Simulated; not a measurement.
CdMe(SeMe) (C₂H₆CdSe). The state is a singlet with charge 0. Geometry PBE-D4/def2-SVP.

```csv
atom,x (Å),y (Å),z (Å)
Cd1,0.1944,0.8752,-0.3960
C2,1.5607,0.9166,-2.0239
H3,1.1519,0.3418,-2.8777
H4,2.5284,0.4729,-1.7183
H5,1.7308,1.9634,-2.3436
Se6,-1.4092,0.8604,1.5083
C7,-1.4221,-1.0884,1.8917
H8,-1.7928,-1.6692,1.0274
H9,-2.1205,-1.2244,2.7385
H10,-0.4216,-1.4485,2.1936
```

In the def2 sets Cd takes a core potential; there is no spin–orbit coupling. HSE06 is defined as in plane-wave codes, on full-range PBE exchange.

**Question.** Estimate the orbital energies around the gap (eV) with PBE-D4/def2-SVP, BLYP-D4/def2-TZVP, r2SCAN-D4/def2-TZVP, r2SCANh-D4/def2-TZVP, HSE06-D4/def2-TZVP.

**Answer.** 
```csv
orbital,PBE-D4/def2-SVP,BLYP-D4/def2-TZVP,r2SCAN-D4/def2-TZVP,r2SCANh-D4/def2-TZVP,HSE06-D4/def2-TZVP
HOMO−9,-12.55,-12.42,-13.07,-13.92,-14.43
HOMO−8,-12.55,-12.42,-13.06,-13.87,-14.30
HOMO−7,-10.05,-10.01,-10.52,-11.09,-11.26
HOMO−6,-9.97,-9.95,-10.47,-11.04,-11.22
HOMO−5,-9.31,-9.32,-9.77,-10.31,-10.48
HOMO−4,-9.30,-9.32,-9.77,-10.31,-10.48
HOMO−3,-8.20,-8.06,-8.51,-8.94,-9.00
HOMO−2,-7.31,-7.26,-7.58,-7.99,-8.06
HOMO−1,-5.93,-5.84,-6.23,-6.60,-6.64
HOMO,-4.90,-4.88,-5.26,-5.66,-5.72
LUMO,-1.36,-1.44,-1.23,-0.98,-1.13
LUMO+1,-1.16,-1.29,-1.03,-0.76,-0.91
LUMO+2,-0.75,-0.81,-0.55,-0.34,-0.54
LUMO+3,0.56,0.33,0.62,0.95,0.83
LUMO+4,1.21,0.76,1.52,1.71,1.17
LUMO+5,1.88,1.46,2.15,2.40,1.97
```

Cost: 5 timed runs behind this (inputs of 10 atoms) took 2.5 to 8 s of wall time each (median 5.5 s), on 4 threads of Intel Xeon at 2.5 GHz. Of these: PBE-D4/def2-SVP single point, 2.5 s; BLYP-D4/def2-TZVP single point, 4.2 s; r2SCAN-D4/def2-TZVP single point, 7 s; r2SCANh-D4/def2-TZVP single point, 8 s. Each time covers all that its run computed. The hosts were shared, and the program was a development build.
